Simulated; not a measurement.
System: C6H11, net charge 0, doublet state. It need not be the lowest isomer of its formula. 
Coordinates optimised at B3LYP-D3(BJ)/def2-TZVP:
SMILES: [CH2]C/C(C)=C/C
```xyz
17

C      2.4986    -0.1267     0.0227
C      1.0991    -0.6166    -0.1818
C     -0.0293     0.0941    -0.2120
C     -0.1151     1.5842    -0.0435
C     -1.3619    -0.5930    -0.4193
C     -2.2509    -0.5469     0.7749
H      2.9512    -0.6024     0.8979
H      3.1288    -0.3865    -0.8332
H      2.5574     0.9512     0.1631
H      1.0099    -1.6912    -0.3226
H     -0.5465     2.0433    -0.9388
H      0.8496     2.0508     0.1416
H     -0.7814     1.8367     0.7857
H     -1.8796    -0.1413    -1.2744
H     -1.1756    -1.6391    -0.7062
H     -1.8296    -0.6268     1.7683
H     -3.3273    -0.5660     0.6735
```
Charge 0, spin multiplicity 2.

Quantity: atomisation energy (electronic, to ground-state atoms), in eV. Valence correlation only, unless marked. Open shells are spin-unrestricted. Spin-orbit coupling is left out. Non-relativistic unless marked X2C. The coupled-cluster limit lacks core correlation, which all-electron functionals hold. CBS marks a two-point X^-3 extrapolation of the correlation energy; Hartree-Fock from the larger set. [CCSD(T)-MP2]/basis is that difference in the basis named.

```csv
level,program,atomisation energy (eV)
PBE-D3(BJ)/def2-TZVPD,unnamed code + dftd3,72.64
revPBE-D3(BJ)/def2-TZVPD,unnamed code + dftd3,70.89
```

Problem. Predict the RI-MP2/CBS(cc-pVTZ,cc-pVQZ)+[CCSD(T)-MP2]/cc-pVTZ result.

Solution. 70.98 eV
